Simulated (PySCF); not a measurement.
Isomers of C8H11FO, mass 142.079 u with the commonest isotopes. Level of theory: PBE0/pcSseg-1 in PySCF (dipole) on a GFN2-xTB geometry, gas phase. One conformer each, none proved a minimum here; rigid rotors.

Task: Order these by rotational constant A, smallest first.
A. `[CH2:1]=[CH:2][C@@:3]1([CH3:4])[CH2:5][C@@:6]1([CH3:7])[C:8](=[O:9])[F:10]` with C1–C2–C3–C4 -128°, C5–C6–C8–O9 16°
B. `[CH2:1]=[CH:2][C@@H:3]1[C@@H:4]([C:5](=[O:6])[F:7])[CH2:8][C@@H:9]1[CH3:10]` with C1–C2–C3–C4 -133°, C3–C4–C5–O6 87°, C2–C3–C4–C5 108°, C3–C4–C8–C9 12°, C4–C8–C9–C10 106°, C2–C3–C9–C8 131°
C. `[CH2:1]=[C:2]([CH3:3])[C:4]1=[CH:5][C@@H:6]([F:7])[CH2:8][O:9][CH2:10]1` with C1–C2–C4–C5 -165°, C4–C5–C6–F7 -139°, C5–C6–C8–O9 50°, C6–C8–O9–C10 -66°, C8–O9–C10–C4 48°
D. `[CH2:1]=[CH:2][C@@H:3]([F:4])[C@H:5]1[CH2:6][C@@H:7]1[CH2:8][CH:9]=[O:10]` with C1–C2–C3–F4 -4°, C2–C3–C5–C6 85°, C6–C7–C8–C9 90°, C7–C8–C9–O10 1°

Result: A (1712 MHz), B (1756 MHz), C (2234 MHz), D (3827 MHz).

Task: Order these by out-of-plane moment Σ m c² = (Ia + Ib − Ic)/2, largest first.
A. `[CH2:1]=[CH:2][C@@H:3]1[C@@H:4]([C:5](=[O:6])[F:7])[CH2:8][C@@H:9]1[CH3:10]` with C1–C2–C3–C4 -133°, C3–C4–C5–O6 87°, C2–C3–C4–C5 108°, C3–C4–C8–C9 12°, C4–C8–C9–C10 106°, C2–C3–C9–C8 131°
B. `[CH2:1]=[CH:2][C@@:3]1([CH3:4])[CH2:5][C@@:6]1([CH3:7])[C:8](=[O:9])[F:10]` with C1–C2–C3–C4 -128°, C5–C6–C8–O9 16°
C. `[CH2:1]=[C:2]([CH3:3])[C:4]1=[CH:5][C@@H:6]([F:7])[CH2:8][O:9][CH2:10]1` with C1–C2–C4–C5 -165°, C4–C5–C6–F7 -139°, C5–C6–C8–O9 50°, C6–C8–O9–C10 -66°, C8–O9–C10–C4 48°
D. `[CH2:1]=[CH:2][C:3]1([C:4](=[O:5])[F:6])[CH2:7][CH2:8][CH2:9][CH2:10]1` with C1–C2–C3–C4 -95°, C2–C3–C4–O5 -104°, C2–C3–C7–C8 154°, C3–C7–C8–C9 -42°, C7–C8–C9–C10 38°, C8–C9–C10–C3 -20°
E. `[CH2:1]=[CH:2][C@@H:3]([F:4])[C@H:5]1[CH2:6][C@@H:7]1[CH2:8][CH:9]=[O:10]` with C1–C2–C3–F4 -4°, C2–C3–C5–C6 85°, C6–C7–C8–C9 90°, C7–C8–C9–O10 1°

Result: D (104.61 u·Å²), B (62.24 u·Å²), A (42.48 u·Å²), E (39.70 u·Å²), C (20.16 u·Å²).

Task: Order these by radius of gyration √(Σ m r²/M), largest first.
A. `[CH2:1]=[CH:2][C@@H:3]([F:4])[C@H:5]1[CH2:6][C@@H:7]1[CH2:8][CH:9]=[O:10]` with C1–C2–C3–F4 -4°, C2–C3–C5–C6 85°, C6–C7–C8–C9 90°, C7–C8–C9–O10 1°
B. `[CH2:1]=[CH:2][C:3]1([C:4](=[O:5])[F:6])[CH2:7][CH2:8][CH2:9][CH2:10]1` with C1–C2–C3–C4 -95°, C2–C3–C4–O5 -104°, C2–C3–C7–C8 154°, C3–C7–C8–C9 -42°, C7–C8–C9–C10 38°, C8–C9–C10–C3 -20°
C. `[CH2:1]=[C:2]([CH3:3])[C:4]1=[CH:5][C@@H:6]([F:7])[CH2:8][O:9][CH2:10]1` with C1–C2–C4–C5 -165°, C4–C5–C6–F7 -139°, C5–C6–C8–O9 50°, C6–C8–O9–C10 -66°, C8–O9–C10–C4 48°
D. `[CH2:1]=[CH:2][C@@H:3]1[C@@H:4]([C:5](=[O:6])[F:7])[CH2:8][C@@H:9]1[CH3:10]` with C1–C2–C3–C4 -133°, C3–C4–C5–O6 87°, C2–C3–C4–C5 108°, C3–C4–C8–C9 12°, C4–C8–C9–C10 106°, C2–C3–C9–C8 131°
E. `[CH2:1]=[CH:2][C@@:3]1([CH3:4])[CH2:5][C@@:6]1([CH3:7])[C:8](=[O:9])[F:10]` with C1–C2–C3–C4 -128°, C5–C6–C8–O9 16°

Result: A (2.672 Å), C (2.301 Å), D (2.269 Å), E (2.083 Å), B (2.051 Å).

```csv
SMILES,point group,Ia (u·Å²),Ib (u·Å²),Ic (u·Å²),κ,μa (D),μb (D),μc (D)
C=C[C@@H]1[C@@H](C(=O)F)C[C@@H]1C,C1,287.80,485.98,688.81,-0.40,3.32,0.41,0.86
C=C[C@@]1(C)C[C@@]1(C)C(=O)F,C1,295.14,383.41,554.07,0.01,2.05,2.87,0.30
C=CC1(C(=O)F)CCCC1,C1,294.88,407.32,492.98,-0.37,1.73,2.55,0.21
C=C(C)C1=C[C@@H](F)COC1,C1,226.22,546.21,732.10,-0.70,1.62,0.06,0.10
C=C[C@@H](F)[C@H]1C[C@@H]1CC=O,C1,132.06,922.13,974.79,-0.98,0.40,0.61,2.05
```

Cost: 5 timed runs behind this (PBE0/pcSseg-1 NMR shielding; inputs of 21 atoms) took 37 s to 2.2 min of wall time each (median 52 s), on one thread of various AMD EPYC and Arm Neoverse processors (where recorded). Some hosts were shared, so the times are rough.
